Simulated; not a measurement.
Task: The hassium ion Hs8+ is in [Rn] 5f14. All-electron calculation, non-relativistic Kohn-Sham, PBE, spin-polarised, spherical densities, point nucleus. Program: a radial shooting solver on a logarithmic mesh with Libxc functionals. Open shells are filled with parallel spins first. One electron is removed from 6s, 5d, 5f, 6p in turn, with full relaxation. Which removal costs least, and what does each cost?

Result: 6p 147.62 eV; 6s 172.25 eV; 5f 176.70 eV; 5d 342.99 eV. The 6p electron leaves first.

Timing: 5 timed runs behind this needed 0.19 to 0.22 s of wall time each (median 0.19 s), on one thread (processor not recorded).
